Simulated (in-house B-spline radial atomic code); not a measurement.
A run on Nd- that did not converge. Method: scalar-relativistic (X2C) LC-wPBE, spin-polarised, spherical fractional occupations, Fermi nucleus of rms radius 4.9123 fm; computed with a B-spline radial code for spherical atoms.

Command:
```bash
python run_scf.py task.json out
```
Settings (nuclear radius in fm, mass in u):
```
Z                60
configuration    [Xe] 4f5 6s2
hamiltonian      x2c
method           lc_wpbe
spin_polarised   True
nucleus          fermi
rms_radius       4.9123
atomic_mass      141.90773
speed_of_light   137.035999084
```

First and last ten iterations of the last attempt (damped for 15 steps, keeping 80 % of the old Fock matrix, then DIIS):
```
 iter        energy (Eh)    residual
    1       -9609.525478    5.13e-01
    2       -9606.076425    6.85e-01
    3       -9614.488461    4.34e-01
    4       -9618.761163    2.66e-01
    5       -9620.820775    1.59e-01
    6       -9621.762295    9.96e-02
    7       -9622.173954    6.16e-02
    8       -9615.796111    2.14e-01
    9       -9621.347488    1.25e-01
   10       -9622.014498    7.66e-02
  111       -9615.277026    2.33e-01
  112       -9615.170664    2.36e-01
  113       -9615.174387    2.37e-01
  114       -9614.286983    2.35e-01
  115       -9614.277713    2.35e-01
  116       -9614.397251    2.30e-01
  117       -9614.408830    2.30e-01
  118       -9615.697224    2.19e-01
  119       -9615.715654    2.18e-01
  120       -9616.626264    3.74e-01
 not converged after 120 iterations
```

The smallest residual met was 1.6e-02; the threshold is about 6e-07. No energy from this run should be used.Radii and densities under X2C are those of the two-component orbitals, without the picture-change correction, which makes inner s shells of heavy atoms about 5 % too small.

Time and hardware: the calculation behind this lasted 23 s of wall time on one thread (processor not recorded).
